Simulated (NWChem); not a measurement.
```
               SMILES  formula  geometry optimised at
-  ------------------  -------  ---------------------
A             FB(Cl)F    BClF2          PBE0/def2-SVP
B  [Cl][Bi]([Cl])[Cl]    BiCl3          PBE0/def2-SVP
C    [F][Sb]([F])[Cl]   SbClF2          PBE0/def2-SVP
D    [F][Sc]([F])[Cl]   ScClF2          PBE0/def2-SVP
```

Rank by vertical ionisation energy (ΔSCF), lowest first, as NWChem gives it at CAM-B3LYP/def2-SVP; def2 core potentials past Kr.

B (10.73 eV), C (11.47 eV), D (11.80 eV), A (12.83 eV)
